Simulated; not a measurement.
All-electron calculation, scalar-relativistic Kohn-Sham, exchange-only LDA, spin-unpolarised, spherical densities, finite nucleus; Fermi nuclear charge, rms radius of each element as measured or else 0.836 A^(1/3) + 0.57 fm. Program: a radial shooting solver on a logarithmic mesh with Libxc functionals. Response by self-consistent Sternheimer equations with the Hartree and adiabatic exchange-only LDA kernel, the relativistic mass of each level held fixed and spin-orbit coupling left out. For heavy and open-shell atoms this level of theory can miss by tens of per cent. Estimate the static dipole polarisabilities of Bh ([Rn] 5f14 6d5 7s2) and Mn ([Ar] 3d5 4s2) and the C6 coefficients of the three pairs.

Answer. alpha = 58.95 and 65.50 bohr^3; C6 = 755.8 (Bh-Bh), 667.0 (Bh-Mn), 620.2 (Mn-Mn) hartree bohr^6.

Run times: of two timed runs behind this, the shorter took 0.44 s of wall time and the longer 1.4 s, on one thread (processor not recorded).
